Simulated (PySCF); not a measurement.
This script is equivalent to a calculation on Po⁷⁶⁺ (polonium, charge +76).

```python
from pyscf import gto, scf, dft, mp, cc
mol = gto.M(atom="Po 0 0 0", charge=76, spin=2, symmetry="D2h",
            basis=gto.etbs([(0, 18, 57, 2.2), (1, 13, 74, 2.2), (2, 5, 290, 2.4), (3, 5, 430, 2.4), (4, 4, 650, 2.4)]),
            nucmod="G")
mf = scf.UHF(mol).sfx2c1e()
mf.irrep_nelec = {'Ag': (2, 2), 'B1u': (1, 0), 'B2u': (1, 1), 'B3u': (1, 0)}
mf.kernel()
```

**Question.** What total energy does it give?

**Answer.** -13103.66252 hartree (calculated).

**Question.** Which occupied shell lies highest, and where?

**Answer.** 2p β, at -22213.2 eV.

**Question.** What is ⟨S²⟩, and what would a pure spin state give?

**Answer.** 2.000, against 2.00.

Spin-orbit coupling is strong in this species (close to jj coupling), so the high-spin LS determinant is a model state, not a physical level.
